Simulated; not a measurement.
The numbers below are computed, except where a source is named.
Initial-state core-level shifts of the einsteinium ion Es+ when its valence configuration changes from [Rn] 5f11 7s1. Level of theory: Dirac Kohn-Sham, PBE, spin-unpolarised, spherical densities, finite nucleus; open shells fill j = l - 1/2 first; Fermi nuclear charge, rms radius 5.85 fm (estimated from 0.836 A^(1/3) + 0.57 fm) (a radial shooting solver on a logarithmic mesh with Libxc functionals). Shifts are changes of the shell-averaged eigenvalues in eV (positive: less bound); the change of the density at the nucleus, which sets a Mossbauer isomer shift, is in e/bohr^3, on a base of 1.12e+07.

valence,3d,4s,4p,4d,density at nucleus
5f11 7p1,-1.135,-1.138,-1.138,-1.138,-270
5f9 7s1 7p2,-16.728,-16.688,-16.669,-16.667,+599
5f11 6d1,+1.052,+1.049,+1.050,+1.052,-299
5f9.5 7s0.5 7p2,-12.792,-12.776,-12.764,-12.764,+257
5f10 6d1 7p1,-6.471,-6.477,-6.469,-6.468,-106
5f10.5 7s1 7p0.5,-3.881,-3.883,-3.881,-3.881,+126
5f10 7s1 7p1,-7.984,-7.981,-7.974,-7.975,+269
5f12,+5.631,+5.649,+5.648,+5.650,-419
5f9.5 7s1 7p1.5,-12.273,-12.256,-12.244,-12.244,+427

Timing: 10 timed runs behind this needed 0.25 to 0.29 s of wall time each (median 0.28 s), on one thread (processor not recorded).
